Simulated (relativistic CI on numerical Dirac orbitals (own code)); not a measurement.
Charge states of thorium

Computed by Dirac-Coulomb-Breit CI, KLI orbitals optimised for each configuration, model QED (radiative potential, 1s self-energy scaled to tabulated hydrogen-like ionisation energies), valence Slater integrals scaled by 0.9 (own radial code, finite nucleus).

Each species is treated in one configuration, given outside its closed core. Radial values are for the open shell of highest l, unscaled and averaged over j; ζ includes the Breit term. Labels give the leading LS character, summed over repeated terms.

| Ion | Configuration | Its lowest level | LS weight (%) | g_J | g√(J(J+1)) | ζ (cm⁻¹) | Next level | E (cm⁻¹) |
| --- | --- | --- | --- | --- | --- | --- | --- | --- |
| Th²⁴⁺ | 4d10 4f14 5s2 5p4 | 3P_2 | 70 | 1.346 | 3.30 | 308100 | 1S_0 | 40966 |
| Th²⁵⁺ | 4d10 4f14 5s2 5p3 | J = 3/2 (mixed) | 47 | 1.365 | 2.64 | 314200 | 4S°_3/2 | 440630 |
| Th²⁶⁺ | 4d10 4f14 5s2 5p2 | ? | ? | ? | ? | ? | ? | ? |
| Th²⁷⁺ | 4d10 4f14 5s2 5p | 2P°_1/2 | 100 | 0.662 | 0.57 | 326500 | 2P°_3/2 | 489930 |
| Th²⁸⁺ | 4d10 4f14 5s2 | 1S_0 | 100 |  | 0.00 |  |  |  |
| Th²⁹⁺ | 4d10 4f14 5s | 2S_1/2 | 100 | 1.999 | 1.73 |  |  |  |
| Th³⁰⁺ | 4d10 4f14 | 1S_0 | 100 |  | 0.00 |  |  |  |
| Th³¹⁺ | 4d10 4f13 | 2F°_7/2 | 100 | 1.138 | 4.52 | 22750 | 2F°_5/2 | 79847 |
| Th³²⁺ | 4d10 4f12 | 3H_6 | 96 | 1.155 | 7.48 | 23350 | 3F_4 | 12246 |
| Th³³⁺ | 4d10 4f11 | 4I°_15/2 | 84 | 1.173 | 9.37 | 23960 | J = 9/2 (mixed) | 32703 |
| Th³⁴⁺ | 4d10 4f10 | 5I_8 | 63 | 1.190 | 10.10 | 24580 | J = 5 (mixed) | 43361 |
| Th³⁵⁺ | 4d10 4f9 | J = 15/2 (mixed) | 45 | 1.225 | 9.78 | 25210 | J = 9/2 (mixed) | 28190 |
| Th³⁶⁺ | 4d10 4f8 | J = 6 (mixed) | 34 | 1.312 | 8.50 | 25850 | J = 4 (mixed) | 13466 |
| Th³⁷⁺ | 4d10 4f7 | J = 7/2 (mixed) | 28 | 1.570 | 6.23 | 26500 | J = 7/2 (mixed) | 56303 |
| Th³⁸⁺ | 4d10 4f6 | J = 0 (mixed) | 42 |  | 0.00 | 27170 | 5D_1 | 64171 |
| Th³⁹⁺ | 4d10 4f5 | J = 5/2 (mixed) | 36 | 0.678 | 2.01 | 27850 | 6H°_7/2 | 67281 |
| Th⁴⁰⁺ | 4d10 4f4 | 5I_4 | 50 | 0.734 | 3.28 | 28540 | J = 2 (mixed) | 43913 |
| Th⁴¹⁺ | 4d10 4f3 | 4I°_9/2 | 65 | 0.799 | 3.97 | 29240 | J = 3/2 (mixed) | 54831 |
| Th⁴²⁺ | 4d10 4f2 | 3H_4 | 81 | 0.836 | 3.74 | 29950 | 3F_2 | 32824 |
| Th⁴³⁺ | 4d10 4f | 2F°_5/2 | 100 | 0.851 | 2.52 | 30680 | 2F°_7/2 | 107750 |
| Th⁴⁴⁺ | 4d10 | 1S_0 | 100 |  | 0.00 |  |  |  |
| Th⁴⁵⁺ | 4d9 | 2D_5/2 | 100 | 1.194 | 3.53 | 156400 | 2D_3/2 | 391690 |
| Th⁴⁶⁺ | 4d8 | 3F_4 | 85 | 1.206 | 5.39 | 158600 | J = 2 (mixed) | 34316 |
| Th⁴⁷⁺ | 4d7 | 4F_9/2 | 55 | 1.214 | 6.04 | 160800 | J = 3/2 (mixed) | 49325 |

(1) Fill in the row of Th²⁶⁺.

## Answers

(1) Its lowest level 3P_0; LS weight (%) 70; g√(J(J+1)) 0.00; ζ (cm⁻¹) 320300; Next level 3P_1; E (cm⁻¹) 454350.

Cost: 24 timed runs behind this took 0.07 to 0.19 s of wall time each (median 0.14 s), on one thread (processor not recorded).
